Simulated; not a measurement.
Polarisability of the plutonium ion Pu3+, [Rn] 5f5, at imaginary frequency. Method: scalar-relativistic Kohn-Sham, exchange-only LDA, spin-polarised, spherical densities, finite nucleus; open shells are filled with parallel spins first (spin-orbit coupling, left out, can overturn this in heavy ions); Fermi nuclear charge, rms radius 5.8948 fm; computed with a radial shooting solver on a logarithmic mesh with Libxc functionals. Response by self-consistent Sternheimer equations with the Hartree and adiabatic exchange-only LDA kernel, the relativistic mass of each level held fixed and spin-orbit coupling left out.

w (hartree),alpha1(iw) (bohr^3)
0.00266,10.01
0.0143,10.00
0.0360,9.951
0.0697,9.796
0.118,9.464
0.186,8.927
0.280,8.233
0.413,7.428
0.605,6.457
0.892,5.231
1.35,3.790
2.12,2.366
3.59,1.222
6.94,0.4717
17.5,0.1080

Static values: alpha1 = 10.01 bohr^3 (1.484 angstrom^3; uncoupled 21.58).

Timing: the run behind this took 2.9 s on one thread (processor not recorded).
